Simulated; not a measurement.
At, configuration [Hg] 6p5. All-electron calculation, scalar-relativistic Kohn-Sham, SCAN, spin-polarised, spherical densities, finite nucleus; open shells are filled with parallel spins first (spin-orbit coupling, left out, can overturn this in heavy ions); meta-GGA in the generalised Kohn-Sham scheme; Fermi nuclear charge, rms radius 5.5391 fm. Program: a radial shooting solver on a logarithmic mesh with Libxc functionals.

Normalised radial functions P(r) = r R(r), r in bohr:

```
   r/bohr * 5p up, o 6p up (the largest magnitude, 1.24, reaches the edge; | marks zero, & curves that meet)
 0.001997                             &
 0.002325                             &
 0.002706                             &
 0.003176                             &
 0.003697                             o*
 0.004304                             o*
 0.005011                             o*
 0.005833                             o*
 0.006791                             |o*
 0.007905                             |o*
 0.009203                             |o*
  0.01071                             |o *
  0.01247                             |o  *
  0.01452                             |o  *
   0.0169                             | o  *
  0.01968                             | o   *
  0.02291                             | o    *
  0.02667                             | o    *
  0.03105                             | o     *
  0.03614                             | o    *
  0.04208                             | o    *
  0.04899                             | o  *
  0.05703                             |o *
  0.06639                             &
  0.07791                         *  o|
   0.0907                      *    o |
   0.1056                   *      o  |
   0.1229                  *       o  |
   0.1431                    *     o  |
   0.1666                        *  o |
   0.1939                             o*
   0.2258                             | o     *
   0.2628                             |   o        *
    0.306                             |    o         *
   0.3562                             |   o        *
   0.4147                             |o    *
   0.4828                         * o |
    0.562               *        o    |
   0.6543      *               o      |
   0.7617  *                   o      |
   0.8867  *                     o    |
    1.032      *                     o|
    1.202            *                |   o
    1.399                 *           |        o
    1.629                      *      |           o
    1.911                          *  |              o
    2.225                            *|              o
     2.59                            *|             o
    3.016                             *           o
    3.511                             *         o
    4.087                             *      o
    4.758                             *   o
    5.539                             *  o
    6.448                             *o
    7.507                             *o
    8.739                             &
```

5p up: eigenvalue -119.29 eV, 3 radial nodes at r = 0.0662, 0.190, 0.459 bohr, <r> = 0.895 bohr, 90 % of the charge inside 1.28 bohr. 6p up: eigenvalue -7.327 eV, 4 radial nodes at r = 0.0661, 0.189, 0.445, 1.07 bohr, <r> = 2.60 bohr, 90 % of the charge inside 3.87 bohr.

Time and hardware: the calculation behind this took 0.54 s of wall time on one thread (processor not recorded).
